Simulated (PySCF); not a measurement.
C2H9AlFN, neutral, multiplicity 1. Atoms are numbered in the order given.

```xyz
14

Al    -0.1394     0.1567     0.1438
F      0.5268     1.6612    -0.2819
C      0.3792    -0.5130     1.9188
H     -0.1751     0.0104     2.7169
H      1.4508    -0.3581     2.1342
H      0.1673    -1.5886     2.0526
C     -1.9130    -0.2172    -0.6194
H     -2.7016     0.3319    -0.0766
H     -2.1893    -1.2851    -0.5645
H     -1.9934     0.0910    -1.6764
N      1.1020    -0.9276    -1.1027
H      0.9590    -1.9370    -1.0577
H      2.0780    -0.7414    -0.8670
H      0.9643    -0.6373    -2.0720
```

Geometry: PBE0-D3(BJ)/def2-SVP. The structure was generated by enumeration; whether it is a known compound was not checked.

Level of theory: PBE/def2-TZVP (PySCF).

Atomic charges (e):

```
atom  meta-Löwdin  Mulliken
----  -----------  --------
Al1          0.92      0.53
F2          -0.56     -0.37
C3          -0.68       ___
H4           0.13      0.13
H5           0.11      0.12
H6           0.11      0.11
C7          -0.68       ___
H8           0.13      0.13
H9           0.11      0.11
H10          0.11      0.12
N11         -0.49       ___
H12          0.26       ___
H13          0.26       ___
H14          0.26       ___
```

### Question
Fill in the missing entries. (Estimate from the structure and the level; the computed values follow.)

### Answer

- C3, Mulliken: -0.61
- C7, Mulliken: -0.61
- N11, Mulliken: -0.50
- H12, Mulliken: 0.27
- H13, Mulliken: 0.28
- H14, Mulliken: 0.28
